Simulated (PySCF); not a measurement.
**Spinor energies of Fr⁴⁸⁺ (francium, charge +48)**

Start: [Kr] 4d3; 4d3/2 filled at m_j = -1/2, +1/2, +3/2. Calculated with PySCF 2.14 in an even-tempered Gaussian basis (16 s from 6.8 bohr⁻², ratio 2.8; 14 p from 8.9 bohr⁻², ratio 2.8; 9 d from 8.9 bohr⁻², ratio 2.8; 3 f from 33 bohr⁻², ratio 3): generalised Hartree-Fock with the X2C-1e Hamiltonian and a Gaussian nucleus; one run each with spin-orbit coupling (SO) switched off, then screened by Boettger's factors.

```csv
spinor shell,electrons,"ε, spin-free (eV)","ε, screened SO (eV)",weight of nominal j (screened SO),"rms radius, screened SO (bohr)"
1s1/2,2,-104163.6,-104104.2,1.000,0.0166
2s1/2,2,-21203.0,-21182.0,1.000,0.0672
2p1/2,2,-18333.1,-20459.8,1.000,0.0565
2p3/2,4,-18333.1,-17539.2,1.000,0.0654
3s1/2,2,-7055.0,-7046.7,1.000,0.170
3p1/2,2,-6226.6,-6725.2,1.000,0.161
3p3/2,4,-6226.6,-6032.6,1.000,0.178
3d3/2,4,-5447.6,-5533.3,1.000,0.155
3d5/2,6,-5447.6,-5382.3,1.000,0.159
4s1/2,2,-3206.9,-3203.5,1.000,0.355
4p1/2,2,-2901.1,-3070.9,1.000,0.350
4p3/2,4,-2901.1,-2833.4,1.000,0.379
4d3/2,3,-2615.7,-2636.5,0.999,0.359
```

```json
{"quantity": "E (hartree)", "spin-free": "-22612.78362", "screened SO": "-22672.87481"}
{"quantity": "M_J", "spin-free": "3/2", "screened SO": "3/2"}
{"quantity": "⟨J²⟩", "spin-free": "6.751", "screened SO": "3.758"}
{"quantity": "⟨L²⟩", "spin-free": "12.001", "screened SO": "7.658"}
{"quantity": "⟨S²⟩", "spin-free": "3.750", "screened SO": "2.174"}
```

Each row is a mean over spinors that exchange with the open shell spreads, by up to 15.637 eV (4p1/2).

Breit and QED terms are absent; they matter most for the inner s and p1/2 levels.

Densities and radii are taken from the X2C orbitals without a picture-change correction, which distorts them close to the nucleus.

Without spin-orbit coupling the j labels of p, d and f shells carry no meaning; the spin-free column gives the mean over the occupied spinors of each nl shell, and its ⟨J²⟩ belongs to a mixture of degenerate components.

Of two timed runs behind this, the shorter took 7.4 s of wall time and the longer 21 s, on one thread of Arm Neoverse V1. The hosts were shared with other jobs, which can slow a run. Work shared with other runs, such as the integrals, isn't counted.
